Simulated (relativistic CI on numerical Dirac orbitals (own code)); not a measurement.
One change at a time: Cf⁸⁶⁺

Base calculation: Dirac-Coulomb-Breit CI, orbitals from a KLI potential per configuration, a model potential for QED, unscaled Slater integrals.

CI space (outside the closed core [Ne]): 3s², 3s3p, 3p², 3s3d, 3d², 3p3d, 3p4s, 3s4s, 3d4s, 3s4p, 3s4d, 3s4f, 3s5s, 3s5p, 4s², 3s5d. Levels of other configurations are missing.

Variants: (1) P86 correlation estimate; (2) QED terms removed; (3) one mean potential for all configurations. Shifts of the energy above 3s² ¹S0, in eV, for the lowest level and the first level of each name with at least 55 % of one term (blank where a level changes its place among those of its configuration and J or its character, or is not in the variant):

```
    Level     Base   Δ(1)    Δ(2)   Δ(3)
  3s² ¹S0     0.00   0.00    0.00   0.00
3s3p ³P°0   226.03  +0.05  +12.62  +0.29
3s3p ³P°1   250.24  +0.05  +12.64  +0.29
  3p² ³P0   533.98  +0.09  +25.25  +0.62
3s3p ³P°2  1701.57  +0.05  +12.47  +0.28
3s3p ¹P°1  1755.15  +0.05  +12.53  +0.28
  3p² ³P1  1987.26  +0.09  +25.11  +0.57
 3s3d ³D1  2006.17  -0.03  +16.03  -0.19
3p3d ³F°2  2246.66   0.00  +28.67  +0.17
 3s3d ³D3  2307.67  -0.04  +15.23  -0.20
 3s3d ¹D2  2331.78  -0.03  +15.37  -0.20
  3p² ³P2  3471.97  +0.09  +25.12  +0.53
  3p² ¹S0  3500.75  +0.09  +25.14  +0.54
3p3d ³P°1  3759.01   0.00  +28.54  +0.11
3p3d ³P°0  3759.05   0.00  +28.54  +0.12
3p3d ³F°4  4029.67   0.00  +27.89  +0.08
  3d² ³F2  4033.26  -0.13  +31.96  -0.21
3p3d ³D°3  4070.72   0.00  +27.90  +0.06
  3d² ³P0  4073.35  -0.13  +31.95  -0.17
3p3d ¹P°1  4089.59   0.00  +27.89  +0.07
  3d² ³F3  4328.96  -0.13  +31.32  -0.27
  3d² ¹G4  4349.41  -0.13  +31.31  -0.26
```

At this charge energies of transitions that change n are usually good to better than 1 %, and those within a shell (Δn = 0) to a few per cent.

Ionisation energy from the two ground configurations alone: base 14082.5 eV; QED terms removed 14098.3 eV. The NIST ASD value (theoretical) is 14080 eV.

LS names give the leading component of a level, which can be under half, so a name can repeat, a term be missing and a line seem to break the LS rules.

Cost: 4 timed runs behind this needed 0.42 to 0.94 s of wall time each, on one thread (processor not recorded).
